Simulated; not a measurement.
Tm5+, configuration [Kr] 4d10 4f11 5s2 5p5 (the NIST ground configuration). All-electron calculation, Dirac Kohn-Sham, PBE, spin-unpolarised, spherical densities, finite nucleus; open shells fill j = l - 1/2 first; Fermi nuclear charge, rms radius 5.2256 fm. Program: a radial shooting solver on a logarithmic mesh with Libxc functionals.

Spin-orbit splittings of the eigenvalues, e(l+1/2) - e(l-1/2), with zeta = 2 splitting/(2l+1) and mean radii in bohr:

shell	occ.	splitting (eV)	zeta (eV)	<r> j=l-1/2	<r> j=l+1/2
2p	6	980.1	653.4	0.07008	0.07747
3p	6	206.9	137.9	0.2103	0.2241
3d	10	45.21	18.08	0.1973	0.2016
4p	6	46.98	31.32	0.5050	0.5364
4d	10	8.604	3.442	0.5614	0.5724
4f	11	1.363	0.3893	0.6984	0.7077
5p	5	7.197	4.798	1.277	1.358
5d	0	0.8612	0.3445	1.724	1.753

Run time: the calculation behind this needed 0.17 s (wall time) on one thread (processor not recorded).
